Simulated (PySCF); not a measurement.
Method: PBE-D3(BJ)/def2-TZVP // M06-2X/def2-TZVP in PySCF.

```python
import json, numpy as np
from pyscf import gto, dft
from fastk import lowrank_exchange
atoms = """
N     -0.575562     0.005916    -0.026719
B      0.804331    -0.008192     0.037051
O      2.011163    -0.021199     0.092853
H     -1.121724    -0.835388    -0.083793
H     -1.108312     0.857608    -0.018407
"""
def scf(charge, spin, dm0=None):
    mol = gto.M(atom=atoms, basis='def2-tzvp', ecp={}, charge=charge, spin=spin, verbose=4, max_memory=5040)
    mf = dft.KS(mol, xc='pbe').density_fit(auxbasis="def2-universal-jkfit")
    mf.disp = 'd3bj'
    mf.grids.level = 3
    mf.conv_tol = 1e-8
    mf.max_cycle = 60
    mf.kernel(dm0)
    if not mf.converged:
        mf = mf.newton().run(mf.mo_coeff, mf.mo_occ).undo_soscf()
    return mf
mf = scf(0, 0)
lowrank_exchange(mf)  # same exchange matrices as the stock routine, built faster for response steps
e, occ = np.ravel(mf.mo_energy), np.ravel(mf.mo_occ)
ev = 27.211386245988
occupied, empty = np.sort(e[occ > 0]) * ev, np.sort(e[occ == 0]) * ev
print("highest occupied levels (eV):", np.round(occupied[-6:], 3))
print("lowest empty levels (eV):", np.round(empty[:6], 3))
res = dict(converged=bool(mf.converged), energy=mf.e_tot, dispersion=float(mf.get_dispersion()) if mf.do_disp() else 0.0, nlc=bool(mf.do_nlc()), nao=mf.mol.nao, cycles=mf.cycles,
           occupied=occupied[-8:].tolist(), empty=empty[:8].tolist(), dipole=mf.dip_moment().tolist(), s2=float(mf.spin_square()[0]),
           mulliken=mf.mulliken_pop(verbose=3)[1].tolist(), meta_lowdin=mf.mulliken_meta(verbose=3)[1].tolist())
mf.grids = dft.gen_grid.Grids(mf.mol).set(level=1).build()  # coarser grid for the response steps
for singlet, n in ((True, 6), (False, 3)):
    td = mf.TDA(); td.singlet = singlet; td.nstates = n; td.conv_tol = 1e-4; td.kernel(); td.analyze(verbose=3)
    res["singlets" if singlet else "triplets"] = dict(e=(td.e * ev).tolist(), converged=np.ravel(td.converged).tolist(), f=td.oscillator_strength().tolist() if singlet else None)
dm = mf.make_rdm1()
res["vertical"] = []
for charge, spin in [(1, 1)]:
    ion = scf(charge, spin, np.array([dm / 2, dm / 2]) if dm.ndim == 2 else dm.sum(0))
    res["vertical"].append(dict(charge=charge, spin=spin, energy=ion.e_tot, converged=bool(ion.converged), s2=float(ion.spin_square()[0]), homo=float(np.ravel(ion.mo_energy)[np.ravel(ion.mo_occ) > 0].max() * ev)))
json.dump(res, open("result.json", "w"))
```

Output (fastk is a local helper that only speeds up exchange builds; the second block of atomic charges is the meta-Löwdin one):

```
nuclear repulsion = 55.1880669513461
number of shells = 41
number of NR pGTOs = 154
number of NR cGTOs = 105
basis = def2-tzvp
ecp = {}

******** <class 'pyscf.df.df_jk.DFRKS'> ********
method = DFRKS
initial guess = minao
damping factor = 0
level_shift factor = 0
DIIS = <class 'pyscf.scf.diis.CDIIS'>
diis_start_cycle = 1
diis_space = 8
diis_damp = 0
SCF conv_tol = 1e-08
SCF conv_tol_grad = None
SCF max_cycles = 60
direct_scf = False
XC library pyscf.dft.libxc version 7.1.2
    S. Lehtola, C. Steigemann, M. J. T. Oliveira, and M. A. L. Marques,  SoftwareX 7, 1–5 (2018)
XC functionals = pbe
    J. P. Perdew, K. Burke, and M. Ernzerhof,  Phys. Rev. Lett. 77, 3865 (1996)
    J. P. Perdew, K. Burke, and M. Ernzerhof,  Phys. Rev. Lett. 78, 1396 (1997)
    J. P. Perdew, K. Burke, and M. Ernzerhof,  Phys. Rev. Lett. 77, 3865 (1996)
    J. P. Perdew, K. Burke, and M. Ernzerhof,  Phys. Rev. Lett. 78, 1396 (1997)
radial grids:
    Treutler-Ahlrichs [JCP 102, 346 (1995); DOI:10.1063/1.469408] (M4) radial grids

becke partition: Becke, JCP 88, 2547 (1988); DOI:10.1063/1.454033
grids dens level: 3
symmetrized grids: False
small_rho_cutoff = 0
Initial guess from minao.
tot grids = 61648
Calc dispersion correction with DFTD3.
Parameters: xc=pbe, version=d3bj, atm=False
init E= -156.194653821404
  HOMO = -0.333043936518227  LUMO = -0.0624821362744745  gap/eV = 7.36236
cycle= 1 E= -155.797438754567  delta_E= 0.397  |g|= 0.995  |ddm|= 1.96
  HOMO = -0.080424196581792  LUMO = -0.0186680258944776  gap/eV = 1.68047
cycle= 2 E= -154.008867125741  delta_E= 1.79  |g|= 2.85  |ddm|= 3.28
  HOMO = -0.20860189340268  LUMO = -0.0107304277203717  gap/eV = 5.38436
cycle= 3 E= -155.940749731512  delta_E= -1.93  |g|= 0.469  |ddm|=    3
  HOMO = -0.2664825904181  LUMO = -0.03387293866977  gap/eV = 6.32963
cycle= 4 E= -155.98149915441  delta_E= -0.0407  |g|= 0.229  |ddm|= 0.354
  HOMO = -0.252678266797098  LUMO = -0.0299662263189155  gap/eV = 6.06030
cycle= 5 E= -155.990975279534  delta_E= -0.00948  |g|= 0.0487  |ddm|= 0.103
  HOMO = -0.249673948571672  LUMO = -0.0284322040544502  gap/eV = 6.02029
cycle= 6 E= -155.991492717368  delta_E= -0.000517  |g|= 0.0147  |ddm|= 0.0445
  HOMO = -0.250024655008797  LUMO = -0.028018629025631  gap/eV = 6.04109
cycle= 7 E= -155.991546503813  delta_E= -5.38e-05  |g|= 0.00166  |ddm|= 0.0108
  HOMO = -0.250132558742642  LUMO = -0.0280823202404896  gap/eV = 6.04229
cycle= 8 E= -155.991546969015  delta_E= -4.65e-07  |g|= 0.000496  |ddm|= 0.0011
  HOMO = -0.250136441257688  LUMO = -0.0280692753463363  gap/eV = 6.04276
cycle= 9 E= -155.991547018323  delta_E= -4.93e-08  |g|= 0.000115  |ddm|= 0.000274
  HOMO = -0.250139957676772  LUMO = -0.0280676016505197  gap/eV = 6.04290
cycle= 10 E= -155.991547020886  delta_E= -2.56e-09  |g|= 3.44e-06  |ddm|= 5.75e-05
  HOMO = -0.250140021544023  LUMO = -0.0280679102382813  gap/eV = 6.04289
Extra cycle  E= -155.991547020885  delta_E= 1.02e-12  |g|= 4.1e-06  |ddm|= 6.11e-06
converged SCF energy = -155.991547020885
highest occupied levels (eV): [-13.51  -13.225  -9.245  -8.763  -8.015  -6.807]
lowest empty levels (eV): [-0.764 -0.081  1.333  1.482  1.497  3.451]
Calc dispersion correction with DFTD3.
Parameters: xc=pbe, version=d3bj, atm=False
Dipole moment(X, Y, Z, Debye): -4.40298,  0.04611, -0.20189
 ** Mulliken atomic charges  **
charge of    0N =     -0.45600
charge of    1B =      0.13672
charge of    2O =     -0.19144
charge of    3H =      0.25535
charge of    4H =      0.25536
 ** Mulliken atomic charges  **
charge of    0N =     -0.51117
charge of    1B =      0.38067
charge of    2O =     -0.41256
charge of    3H =      0.27153
charge of    4H =      0.27152
tot grids = 20424

******** <class 'pyscf.tdscf.rks.TDA'> for <class 'pyscf.df.df_jk.DFRKS'> ********
nstates = 6 singlet
deg_eia_thresh = 1.000e-03
wfnsym = None
conv_tol = 0.0001
eigh lindep = 1e-12
eigh level_shift = 0
eigh max_cycle = 100

Excitation energies (eV)
[6.18000504 6.7853685  7.33181781 8.14999156 8.154855   8.39296256]

** Singlet excitation energies and oscillator strengths **
Excited State   1:      6.18001 eV    200.62 nm  f=0.0019
Excited State   2:      6.78537 eV    182.72 nm  f=0.0000
Excited State   3:      7.33182 eV    169.10 nm  f=0.0181
Excited State   4:      8.14999 eV    152.13 nm  f=0.0485
Excited State   5:      8.15486 eV    152.04 nm  f=0.0000
Excited State   6:      8.39296 eV    147.72 nm  f=0.0499

******** <class 'pyscf.tdscf.rks.TDA'> for <class 'pyscf.df.df_jk.DFRKS'> ********
nstates = 3 triplet
deg_eia_thresh = 1.000e-03
wfnsym = None
conv_tol = 0.0001
eigh lindep = 1e-12
eigh level_shift = 0
eigh max_cycle = 100

Excitation energies (eV)
[5.86571755 6.50740583 6.92644907]

** Triplet excitation energies and oscillator strengths **
Excited State   1:      5.86572 eV    211.37 nm  f=0.0000
Excited State   2:      6.50741 eV    190.53 nm  f=0.0000
Excited State   3:      6.92645 eV    179.00 nm  f=0.0000

nuclear repulsion = 55.1880669513461
number of shells = 41
number of NR pGTOs = 154
number of NR cGTOs = 105
basis = def2-tzvp
ecp = {}

******** <class 'pyscf.df.df_jk.DFUKS'> ********
method = DFUKS
initial guess = minao
damping factor = 0
level_shift factor = 0
DIIS = <class 'pyscf.scf.diis.CDIIS'>
diis_start_cycle = 1
diis_space = 8
diis_damp = 0
SCF conv_tol = 1e-08
SCF conv_tol_grad = None
SCF max_cycles = 60
direct_scf = False
number electrons alpha = 11  beta = 10
XC library pyscf.dft.libxc version 7.1.2
    S. Lehtola, C. Steigemann, M. J. T. Oliveira, and M. A. L. Marques,  SoftwareX 7, 1–5 (2018)
XC functionals = pbe
    J. P. Perdew, K. Burke, and M. Ernzerhof,  Phys. Rev. Lett. 77, 3865 (1996)
    J. P. Perdew, K. Burke, and M. Ernzerhof,  Phys. Rev. Lett. 78, 1396 (1997)
    J. P. Perdew, K. Burke, and M. Ernzerhof,  Phys. Rev. Lett. 77, 3865 (1996)
    J. P. Perdew, K. Burke, and M. Ernzerhof,  Phys. Rev. Lett. 78, 1396 (1997)
radial grids:
    Treutler-Ahlrichs [JCP 102, 346 (1995); DOI:10.1063/1.469408] (M4) radial grids

becke partition: Becke, JCP 88, 2547 (1988); DOI:10.1063/1.454033
grids dens level: 3
symmetrized grids: False
small_rho_cutoff = 0
tot grids = 61648
Calc dispersion correction with DFTD3.
Parameters: xc=pbe, version=d3bj, atm=False
init E= -155.991547020885
  alpha nocc = 11  HOMO = -0.250140592186355  LUMO = -0.028067774447095
  beta  nocc = 10  HOMO = -0.294564973199151  LUMO = -0.250140592186348

WARN: HOMO -0.250140592186355 >= LUMO -0.250140592186348

cycle= 1 E= -155.543823931764  delta_E= 0.448  |g|= 0.328  |ddm|= 0.486
  alpha nocc = 11  HOMO = -0.702821598652373  LUMO = -0.336742678120544
  beta  nocc = 10  HOMO = -0.702626524007007  LUMO = -0.648034783069804
  HOMO = -0.702626524007  LUMO = -0.64803478307  gap/eV = 1.48552
cycle= 2 E= -155.448789423797  delta_E= 0.095  |g|= 0.636  |ddm|= 0.507
  alpha nocc = 11  HOMO = -0.60145432352237  LUMO = -0.30266099971854
  beta  nocc = 10  HOMO = -0.594011470436161  LUMO = -0.561037014004182
  HOMO = -0.594011470436  LUMO = -0.561037014004  gap/eV = 0.89728
cycle= 3 E= -155.514766577455  delta_E= -0.066  |g|= 0.408  |ddm|= 0.42
  alpha nocc = 11  HOMO = -0.610688046360481  LUMO = -0.298345617134625
  beta  nocc = 10  HOMO = -0.613440025817378  LUMO = -0.553802787447346
  HOMO = -0.61068804636  LUMO = -0.553802787447  gap/eV = 1.54793
cycle= 4 E= -155.59214520871  delta_E= -0.0774  |g|= 0.0953  |ddm|= 0.257
  alpha nocc = 11  HOMO = -0.601900788237461  LUMO = -0.282776658252264
  beta  nocc = 10  HOMO = -0.59270796384704  LUMO = -0.542452154972221
  HOMO = -0.592707963847  LUMO = -0.542452154972  gap/eV = 1.36753
cycle= 5 E= -155.596427746283  delta_E= -0.00428  |g|= 0.0343  |ddm|= 0.0864
  alpha nocc = 11  HOMO = -0.601733591420559  LUMO = -0.284718333355752
  beta  nocc = 10  HOMO = -0.594284332888549  LUMO = -0.539851518625174
  HOMO = -0.594284332889  LUMO = -0.539851518625  gap/eV = 1.48119
cycle= 6 E= -155.597104739757  delta_E= -0.000677  |g|= 0.00508  |ddm|= 0.028
  alpha nocc = 11  HOMO = -0.602448172917248  LUMO = -0.284948423542239
  beta  nocc = 10  HOMO = -0.593897159153904  LUMO = -0.539692737924593
  HOMO = -0.593897159154  LUMO = -0.539692737925  gap/eV = 1.47498
cycle= 7 E= -155.597121560649  delta_E= -1.68e-05  |g|= 0.00267  |ddm|= 0.00589
  alpha nocc = 11  HOMO = -0.602672787297508  LUMO = -0.285117610243063
  beta  nocc = 10  HOMO = -0.594109898644383  LUMO = -0.539668632598573
  HOMO = -0.594109898644  LUMO = -0.539668632599  gap/eV = 1.48142
cycle= 8 E= -155.597125808097  delta_E= -4.25e-06  |g|= 0.000234  |ddm|= 0.00189
  alpha nocc = 11  HOMO = -0.602690988635108  LUMO = -0.285151813757523
  beta  nocc = 10  HOMO = -0.594080914539269  LUMO = -0.539618615708342
  HOMO = -0.594080914539  LUMO = -0.539618615708  gap/eV = 1.48199
cycle= 9 E= -155.597125874509  delta_E= -6.64e-08  |g|= 4.13e-05  |ddm|= 0.000411
  alpha nocc = 11  HOMO = -0.602688764487958  LUMO = -0.285158586674505
  beta  nocc = 10  HOMO = -0.594074230582486  LUMO = -0.539614955744121
  HOMO = -0.594074230582  LUMO = -0.539614955744  gap/eV = 1.48191
cycle= 10 E= -155.597125876152  delta_E= -1.64e-09  |g|= 2.17e-05  |ddm|= 6.6e-05
  alpha nocc = 11  HOMO = -0.60269245273968  LUMO = -0.285160692294109
  beta  nocc = 10  HOMO = -0.594084501819964  LUMO = -0.539618546760156
  HOMO = -0.59408450182  LUMO = -0.53961854676  gap/eV = 1.48209
Extra cycle  E= -155.597125869586  delta_E= 6.57e-09  |g|= 0.000119  |ddm|= 7.16e-05
converged SCF energy = -155.597125869586  <S^2> = 0.75976381  2S+1 = 2.0097401
```

Cost: about 40 core-seconds (a rough figure).
